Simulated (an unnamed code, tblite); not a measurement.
Spin states of W(C5H4Me)2H2 (C12H16W), formally d², each relaxed with PBE-D4/def2-SVP in the unnamed code. Electronic energies in the gas phase.

In the def2 sets W takes a core potential; there is no spin–orbit coupling. The xTB rows come from tblite. LC-ωPBE has ω = 0.4 bohr⁻¹. Correlated methods freeze 12 core orbitals; core or outer-core shells of W are correlated, in sets that lack core-valence functions. Single mean-field runs in def2-TZVP are fitted with def2-universal-jkfit.

Singlet geometry (Cs within 0.1 Å):

Cartesian coordinates in Å:
```
W -0.3738 0.1860 0.1425
C -0.1287 0.4346 -2.2178
C 1.1303 0.5789 -3.0197
C -0.7820 -0.8038 -1.8826
C -2.0238 -0.4783 -1.2094
C -2.1193 0.9629 -1.1009
C -0.9437 1.5022 -1.7301
H 1.6848 1.4951 -2.7394
H 0.8852 0.6439 -4.1020
H 1.8033 -0.2874 -2.8736
H -0.4336 -1.8015 -2.1721
H -2.7880 -1.1973 -0.8946
H -2.9583 1.5415 -0.7000
H -0.7002 2.5671 -1.8193
C 0.9706 -0.5654 1.9656
C 2.4652 -0.6407 2.0608
C 0.1516 0.5148 2.4168
C -1.2354 0.1708 2.2521
C -1.2671 -1.1616 1.6842
C 0.0984 -1.6067 1.4884
H 2.8892 -1.2701 1.2551
H 2.7619 -1.0849 3.0352
H 2.9250 0.3636 1.9896
H 0.5295 1.4618 2.8189
H -2.0909 0.7711 2.5792
H -2.1670 -1.7569 1.4939
H 0.4236 -2.5899 1.1299
H 1.2846 0.2182 -0.2855
H 0.0086 1.8320 0.4349
```

Triplet geometry:

```csv
atom,x (Å),y (Å),z (Å)
W1,-0.010,-0.242,-0.189
C2,0.787,-2.218,0.884
C3,1.479,-2.315,2.211
C4,-0.627,-2.381,0.641
C5,-0.853,-2.378,-0.772
C6,0.418,-2.174,-1.411
C7,1.427,-2.092,-0.394
H8,2.400,-1.701,2.229
H9,1.767,-3.369,2.416
H10,0.825,-1.974,3.036
H11,-1.388,-2.523,1.420
H12,-1.818,-2.510,-1.276
H13,0.595,-2.113,-2.493
H14,2.504,-1.968,-0.559
C15,-0.536,2.627,-0.330
C16,0.169,3.711,0.415
C17,-0.308,2.222,-1.651
C18,-1.072,1.025,-1.918
C19,-1.906,0.754,-0.769
C20,-1.435,1.647,0.262
H21,0.970,3.280,1.058
H22,-0.520,4.270,1.083
H23,0.648,4.432,-0.275
H24,0.418,2.673,-2.340
H25,-1.178,0.548,-2.902
H26,-2.809,0.130,-0.740
H27,-1.872,1.734,1.266
H28,0.470,0.203,1.400
H29,1.454,0.703,-0.301
```

Only these spin states were relaxed. The triplet has other bonds than the singlet, so the gap mixes isomer and spin.

Second-order perturbation terms are unreliable where d shells bring near-degenerate states, and here MP2/def2-TZVP lies more than 0.4 eV from the median of the functionals without such a term.

```
                 level  triplet − singlet (kcal/mol)  lowest of these                                   remarks
              GFN1-xTB                          55.6          singlet                                         –
              GFN2-xTB                          22.9          singlet                                         –
          HF/def2-TZVP                          25.1          singlet  test for broken spin undecided (singlet)
      PBE-D4/def2-TZVP                          49.1          singlet                                         –
   revPBE-D4/def2-TZVP                          47.1          singlet                                         –
   r2SCAN-D4/def2-TZVP                          46.5          singlet                                         –
     PBE0-D4/def2-TZVP                          49.1          singlet                                         –
CAM-B3LYP-D4/def2-TZVP                          45.2          singlet                                         –
     LC-ωPBE/def2-TZVP                          49.1          singlet                                         –
     RPA@PBE/def2-TZVP                          52.7          singlet                                         –
         MP2/def2-TZVP                          73.1          singlet  test for broken spin undecided (singlet)
```

```tsv
state	donor atoms	mean metal–ligand distance (Å)	range (Å)	Mulliken spin on the metal (PBE0)
singlet	12	2.210	1.71–2.39	0
triplet	12	2.341	1.72–2.92	1.83
```

⟨S²⟩ at PBE0-D4/def2-TZVP: singlet 0.00 (pure 0.00), triplet 2.02 (pure 2.00).

Change of the triplet − singlet gap on mixing in exact exchange, in kcal/mol: PBE to PBE0 (25 % exact exchange) 0.0.

The xTB methods have no spin-polarisation term.

Timing (inputs of 29 atoms): wall time on 2 threads of AMD EPYC 7R13, plus one NVIDIA H100 GPU. For example: PBE-D4/def2-TZVP single point in the unnamed code (2 runs), 5.5 to 6.5 s each on one NVIDIA H100 GPU, with 2 threads; revPBE-D4/def2-TZVP single point in the unnamed code (2 runs), 3.1 to 9.5 s each on one NVIDIA H100 GPU, with 2 threads; PBE0-D4/def2-TZVP single point in the unnamed code (2 runs), 6.5 to 8 s each on one NVIDIA H100 GPU, with 2 threads; r2SCAN-D4/def2-TZVP single point in the unnamed code (2 runs), 6.5 to 8 s each on one NVIDIA H100 GPU, with 2 threads; PBE-D4/def2-SVP relaxation in the unnamed code (2 runs), 49 s to 1.7 min each on one NVIDIA H100 GPU, with 2 threads. The times give a sense of scale, and aren't a controlled comparison. The hosts and some GPUs were shared, so the times are rough. The unnamed code was a development build.
